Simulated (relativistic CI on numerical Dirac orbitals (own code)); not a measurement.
Electric-dipole transitions in Rg69+

Method of calculation: Dirac-Coulomb-Breit CI, KLI orbitals optimised for each configuration, QED by a radiative potential, unscaled Slater integrals (own radial code, finite nucleus).

CI space (outside the closed core [Ar] 3d10): 4s2 4p6 4d6, 4s2 4p6 4d5 4f, 4s2 4p5 4d7, 4s2 4p5 4d6 4f, 4s 4p6 4d7, 4s 4p6 4d6 4f, 4s2 4p6 4d5 5s, 4s2 4p6 4d4 4f 5s, 4s2 4p6 4d5 5d, 4s2 4p6 4d5 6s, 4s 4p6 4d6 5s, 4p6 4d8, 4p5 4d9, 4p5 4d8 4f, 4s2 4p6 4d4 5s2, 4s2 4p6 4d3 4f 5s2, 4s2 4p5 4d4 4f 5s2, 4s 4p6 4d4 4f 5s2. Double excitations out of closed p, d and f shells are left out; levels of such configurations are missing from the list, as are those of other unlisted configurations, and high levels can miss mixing partners.

| λ vac (Å) | Lower | Upper | A (s⁻¹) | gf | Branching (%) |
| --- | --- | --- | --- | --- | --- |
| 21.301 | 4s2 4p6 4d6 3F_4 [1] | 4s2 4p6 4d5 4f 3D°_3 [130] | 7.93e+12 | 3.78e+00 | 77.6 |
| 21.362 | 4s2 4p6 4d6 5D_4 [5] | 4s2 4p6 4d5 4f 3F°_4 [307] | 4.01e+12 | 2.47e+00 | 31.5 |
| 21.420 | 4s2 4p6 4d6 5D_4 [5] | 4s2 4p6 4d5 4f 5D°_3 [303] | 8.90e+12 | 4.28e+00 | 70.1 |
| 21.465 | 4s2 4p6 4d6 3F_4 [1] | 4s2 4p6 4d5 4f 3F°_4 [123] | 1.37e+13 | 8.52e+00 | 99.5 |
| 21.549 | 4s2 4p6 4d6 3P_0 [3] | 4s2 4p6 4d5 4f 3D°_1 [148] | 1.13e+13 | 2.35e+00 | 80.3 |
| 21.579 | 4s2 4p6 4d6 3G_5 [7] | 4s2 4p6 4d5 4f 3F°_4 [307] | 5.63e+12 | 3.54e+00 | 44.2 |
| 21.653 | 4s2 4p6 4d6 3P_2 [2] | 4s2 4p6 4d5 4f 3F°_2 [127] | 4.93e+12 | 1.73e+00 | 98.7 |
| 21.678 | 4s2 4p6 4d6 3G_5 [7] | 4s2 4p6 4d5 4f 3G°_5 [299] | 6.55e+12 | 5.08e+00 | 58.9 |
| 21.679 | 4s2 4p6 4d6 3H_6 [8] | 4s2 4p6 4d5 4f 3G°_5 [299] | 3.72e+12 | 2.88e+00 | 33.4 |
| 21.680 | 4s2 4p6 4d6 3P_2 [2] | 4s2 4p6 4d5 4f 3D°_2 [124] | 6.11e+12 | 2.15e+00 | 97.9 |
| 21.707 | 4s2 4p6 4d6 3F_3 [14] | 4s2 4p6 4d5 4f 3G°_4 [350] | 6.55e+12 | 4.17e+00 | 56.3 |
| 21.745 | 4s2 4p6 4d6 5D_3 [4] | 4s2 4p6 4d5 4f 3D°_3 [274] | 5.37e+12 | 2.66e+00 | 71.8 |
| 21.776 | 4s2 4p6 4d6 3P_2 [2] | 4s2 4p6 4d5 4f 3D°_3 [120] | 4.87e+12 | 2.43e+00 | 68.4 |
| 21.789 | 4s2 4p6 4d6 3H_6 [8] | 4s2 4p6 4d5 4f 3H°_6 [290] | 7.29e+12 | 6.75e+00 | 72.7 |
| 21.855 | 4s2 4p6 4d6 3F_4 [1] | 4s2 4p6 4d5 4f 3G°_5 [108] | 9.88e+12 | 7.78e+00 | 99.8 |
| 21.896 | 4s2 4p6 4d6 1G_4 [13] | 4s2 4p6 4d5 4f 1H°_5 [332] | 7.63e+12 | 6.03e+00 | 85.2 |
| 21.911 | 4s2 4p6 4d6 5D_4 [5] | 4s2 4p6 4d5 4f 5F°_5 [262] | 3.83e+12 | 3.03e+00 | 76.1 |
| 21.978 | 4s2 4p6 4d6 3H_6 [8] | 4s2 4p6 4d5 4f 3I°_7 [273] | 8.57e+12 | 9.31e+00 | 100.0 |
| 22.029 | 4s2 4p6 4d6 3D_3 [10] | 4s2 4p6 4d5 4f 3G°_4 [291] | 5.14e+12 | 3.37e+00 | 64.4 |
| 22.152 | 4s2 4p6 4d6 3G_5 [7] | 4s2 4p6 4d5 4f 3H°_6 [260] | 3.41e+12 | 3.26e+00 | 63.2 |

Terms are leading LS components. Brackets give the number of a level in order of energy, since labels repeat. The list gives strong lines, with weight on those to low levels, without lines whose two gauges differ by over a factor of 2.5, among the lowest 400 of 8057 levels, so that lines to higher ones, which can be the strongest, are missing. Levels whose partners in the same complex of configurations lie outside the list can be far off, and so can their lines. Rates are taken at the computed energies, electric ones in the length gauge.

At this charge energies of transitions that change n are usually good to better than 1 %, and those within a shell (Δn = 0) to a few per cent.

LS names give the leading component of a level, which can be under half, so a name can repeat, a term be missing and a line seem to break the LS rules.

The calculation behind this took 17 s of wall time on one thread of Intel Xeon Platinum 8259CL (Skylake/Cascade Lake). The host was shared, so the time is rough.
